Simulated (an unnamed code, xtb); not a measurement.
## Relative energy of two structures of B2H3NSi

Structure a: a singlet given by its coordinates. Structure b: a singlet given by its coordinates. Both are isolated molecules in the gas phase, relaxed with B3LYP-D3(BJ)/def2-SVP.

a (Å):

```yaml
atoms:
  - { symbol: B, position_ang: [1.7932, -0.3239, 0.3851] }
  - { symbol: B, position_ang: [0.3443, -1.0958, -0.8645] }
  - { symbol: N, position_ang: [0.9721, 0.1782, -0.6761] }
  - { symbol: Si, position_ang: [2.1770, -1.9065, -0.7856] }
  - { symbol: H, position_ang: [2.0348, 0.2311, 1.4227] }
  - { symbol: H, position_ang: [0.7143, 1.1231, -0.9609] }
  - { symbol: H, position_ang: [-0.8268, -1.2932, -1.0452] }
```

Close contacts (Å): B1–N3 1.43, B1–Si4 2.01, B2–N3 1.43, B2–Si4 2.01, B1–H5 1.20, B2–H7 1.20, N3–H6 1.02.

b (Å):

```xyz
7

B     0.4135   -1.1351   -1.0787
B     0.5033    0.1205   -0.0826
N     1.5867    0.5877    0.6146
Si    2.3979   -0.7902   -0.1957
H    -0.0255   -2.1942   -0.6813
H     0.4710   -0.9628   -2.2784
H     1.8052    1.3375    1.2607
```

Close contacts (Å): B1–B2 1.61, B1–Si4 2.20, B2–N3 1.37, B2–Si4 2.11, N3–Si4 1.79, B1–H5 1.21, B1–H6 1.21, N3–H7 1.01.

Task: Estimate E(b) − E(a) at the level CCSD(T)/def2-TZVP.

Result: Calculated at CCSD(T)/def2-TZVP: E(b) − E(a) = −14.1 kJ/mol, so structure b lies lower.

The same difference at several levels:

```json
{"level": "B3LYP-D3(BJ)/def2-SVP", "geometry": "B3LYP-D3(BJ)/def2-SVP", "E(b) − E(a) (kJ/mol)": "−2.3", "departure from the last row (kJ/mol)": "+11.8", "job, with rough time for the two": "optimisation, 50 s"}
{"level": "HF/def2-TZVP", "geometry": "B3LYP-D3(BJ)/def2-SVP", "E(b) − E(a) (kJ/mol)": "+6.9", "departure from the last row (kJ/mol)": "+21.1", "job, with rough time for the two": "part of the CCSD(T) run"}
{"level": "MP2/def2-TZVP", "geometry": "B3LYP-D3(BJ)/def2-SVP", "E(b) − E(a) (kJ/mol)": "−18.2", "departure from the last row (kJ/mol)": "−4.0", "job, with rough time for the two": "part of the CCSD(T) run"}
{"level": "CCSD(T)/def2-TZVP", "geometry": "B3LYP-D3(BJ)/def2-SVP", "E(b) − E(a) (kJ/mol)": "−14.1", "departure from the last row (kJ/mol)": "", "job, with rough time for the two": "single point, 58 s"}
```

HF/def2-TZVP puts the two in the other order. The largest departure from CCSD(T)/def2-TZVP is that of HF/def2-TZVP, 21.1 kJ/mol. Levels run at GFN2-xTB geometries aren't shown.

With harmonic frequencies from B3LYP-D3(BJ)/def2-SVP (ideal gas, rigid rotor, one conformer each, 600 K, 1 atm): on the last row, ΔE + ΔZPE = −17.5, ΔH = −16.0, ΔG = −19.6 kJ/mol.

The T1 diagnostic of structure a is large, so the coupled-cluster value is less sure. The correlated steps freeze 8 core orbitals. Programs: unnamed code; the last row on 1 thread of Arm Neoverse V1 on a shared host.

Run times: on one thread of Arm Neoverse V1. The machines were shared, so the times are rough. The unnamed code was a development build.
